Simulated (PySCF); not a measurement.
Mapped SMILES: `[F:1][CH2:2][C:3]#[C:4][BH2-:5][PH3+:6]`; H(Xn) means a hydrogen on atom n.

Geometry: PBE0-D3(BJ)/def2-SVP; GIAO shifts from PySCF 2.14, gas phase, non-relativistic, averaged over equivalent atoms.

At CAM-B3LYP/pcSseg-1 (144 basis functions, 18 s wall time on 1 thread of an Arm Neoverse V2, shared host):
| atoms | δ (ppm) |
| --- | --- |
| F1 | -232.8 |
| C4 | 105.5 |
| C3 | 98.4 |
| C2 | 73.1 |
| B5 | -45.2 |
| P6 | -147.1 |
| H(C2) | 4.98 |
| H(P6) | 4.09 |
| H(B5) | 1.93 |

Scale: ¹⁹F (189.10 ppm) against CFCl3; ¹³C (182.45 ppm) and ¹H (31.33 ppm) against TMS; ¹¹B (99.35 ppm) against BF3·OEt2; ³¹P (299.17 ppm) against H3PO4 (reference shieldings calculated alike).

What do these become at PBE0/6-311+G(2d,p)?

Answers


| atoms | δ at PBE0/6-311+G(2d,p) | change |
| --- | --- | --- |
| F1 | -235.7 | -2.9 |
| C4 | 102.7 | -2.8 |
| C3 | 98.5 | +0.1 |
| C2 | 70.8 | -2.3 |
| B5 | -44.9 | +0.3 |
| P6 | -144.1 | +3.0 |
| H(C2) | 4.93 | -0.05 |
| H(P6) | 4.45 | +0.36 |
| H(B5) | 2.19 | +0.26 |

Chemical shifts δ = σref − σ; ¹⁹F (174.75 ppm) vs CFCl3; TMS for ¹³C (186.44 ppm) and ¹H (31.51 ppm); BF3·OEt2 for ¹¹B (102.42 ppm); ³¹P (297.00 ppm) against H3PO4, all at this level.

The largest change is at P6 (phosphorus bonded to B, 3 H). Cost: 212 basis functions, 26 s wall time on 1 thread of an Arm Neoverse V2, shared host. The order of the carbon signals is the same at both levels.

A carbon bonded to boron is broadened by the quadrupolar boron nucleus and is often missing from a measured spectrum. Unscaled 19F shifts against computed CFCl3 carry errors that often reach 10 to 50 ppm. Experimental scales use liquid or dissolved standards, which lie at an offset from isolated H3PO4.
